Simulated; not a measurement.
An input meant for C12H8O2S⁺, that is dibenzothiophene S,S-dioxide with one electron fewer (charge 1, doublet; atoms displaced at random, 0.15 Å in each coordinate).

```yaml
crystal:
  periodic: [true, true, true]
  atoms:
    - {symbol: O, position_ang: [0.007080, 2.772662, 1.783022]}
    - {symbol: S, position_ang: [0.040887, 2.165627, 0.532136]}
    - {symbol: O, position_ang: [-0.151282, 3.082343, -0.215314]}
    - {symbol: C, position_ang: [1.456909, 0.497365, 0.256505]}
    - {symbol: C, position_ang: [2.754460, 1.047719, -0.093731]}
    - {symbol: C, position_ang: [3.617663, 0.025697, 0.039866]}
    - {symbol: C, position_ang: [2.970624, -1.180407, -0.303859]}
    - {symbol: C, position_ang: [1.709190, -1.664645, -0.270685]}
    - {symbol: C, position_ang: [0.842161, -0.309268, 0.118370]}
    - {symbol: C, position_ang: [-0.958267, -0.647224, -0.025836]}
    - {symbol: C, position_ang: [-1.504838, -1.459216, -0.484879]}
    - {symbol: C, position_ang: [-3.190407, -1.315945, -0.534874]}
    - {symbol: C, position_ang: [-3.717883, 0.309222, 0.105244]}
    - {symbol: C, position_ang: [-2.577679, 0.800485, 0.227173]}
    - {symbol: C, position_ang: [-1.291352, 1.207224, 0.112068]}
    - {symbol: H, position_ang: [3.000811, 2.184866, 0.797783]}
    - {symbol: H, position_ang: [4.636484, -0.140868, 0.251316]}
    - {symbol: H, position_ang: [3.268029, -2.355802, -0.404861]}
    - {symbol: H, position_ang: [1.121199, -2.489084, -0.499693]}
    - {symbol: H, position_ang: [-0.954295, -2.452839, -0.406599]}
    - {symbol: H, position_ang: [-3.833092, -2.306322, -0.361563]}
    - {symbol: H, position_ang: [-4.564586, 0.420556, -0.089594]}
    - {symbol: H, position_ang: [-2.704881, 2.313406, 0.523273]}
basis:
  gaussian: {orbitals: def2-TZVP}
total_charge: 1
magnetization: {spin_polarized: true, initial_magnetization: 1}
hamiltonian: {xc: {name: wB97}}
```

```sh
$ dft run in.yaml --threads 4 --pin off --events-out ev --progress --plain --max-ram 6963MiB
```

It prints (some lines left out):

```
Error: YAML parse error: error: line 2 column 3: crystal: missing field `lattice` (a structure is typed as `lattice` and `atoms`, a molecule's as `atoms` in Å alone, or read from a run's directory, `checkpoint`)
 --> <input>:2:3
1 | crystal:
2 |   periodic: [true, true, true]
3 |   atoms:
4 |     - {symbol: O, position_ang: [0.007080, 2.772662, 1.783022]}
```

In this input the species is marked periodic without a cell. The input was rejected before any iteration.

Run time: the run behind this (23 atoms in its input) lasted 0.05 s of wall time on 4 threads of Arm Neoverse V2. The host was shared, so the time is rough. The program was a development build.
